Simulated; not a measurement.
Species: As16+. Configuration: [Ne] 3s2 3p5.

All-electron calculation, scalar-relativistic Kohn-Sham, PBE, spin-polarised, spherical densities, finite nucleus; open shells are filled with parallel spins first; Fermi nuclear charge, rms radius 4.0968 fm. Program: a radial shooting solver on a logarithmic mesh with Libxc functionals.

Energy parts (hartree):
| part | energy |
|---|---|
| total | -2129.85949 |
| kinetic | 2174.20921 |
| electron-nucleus | -4756.09058 |
| Hartree | 517.24445 |
| exchange-correlation | -65.22256 |

Orbitals (lengths in bohr, moments of r in powers of bohr; r(90%) holds 90 % of the orbital's charge):
orbital,occ.,eigenvalue (hartree),r(90%),<r^4>,<1/r>
1s up,1,-451.8784,0.0814,0.00002002,33.46
1s down,1,-451.8406,0.0814,0.00002001,33.46
2s up,1,-75.78511,0.311,0.003907,7.416
2s down,1,-75.75780,0.311,0.003900,7.416
2p up,3,-69.14710,0.286,0.002831,7.256
2p down,3,-69.10602,0.286,0.002828,7.255
3s up,1,-24.69109,0.765,0.1457,2.761
3s down,1,-24.56764,0.766,0.1466,2.757
3p up,3,-22.57701,0.770,0.1475,2.665
3p down,2,-22.45399,0.771,0.1486,2.662

The highest occupied level is 3p down at -611.00 eV. Spin moment in Bohr magnetons: 1. For comparison, the ionisation energy in NIST's Atomic Spectra Database is 629 eV (semi-empirical). In exact Kohn-Sham theory the highest level is minus the ionisation energy, but local and semilocal functionals leave it too shallow, through self-interaction and a potential that decays too fast; potentials with the right tail come closer. Summed over all electrons, <r^2> = 2.506 bohr^2, which gives a Langevin (diamagnetic) susceptibility term of -1.98 x 10^-6 cm^3/mol. The density falls to 0.001 e/bohr^3 at r = 1.39 bohr.

Cost: the calculation behind this took 0.13 s of wall time on one thread (processor not recorded).
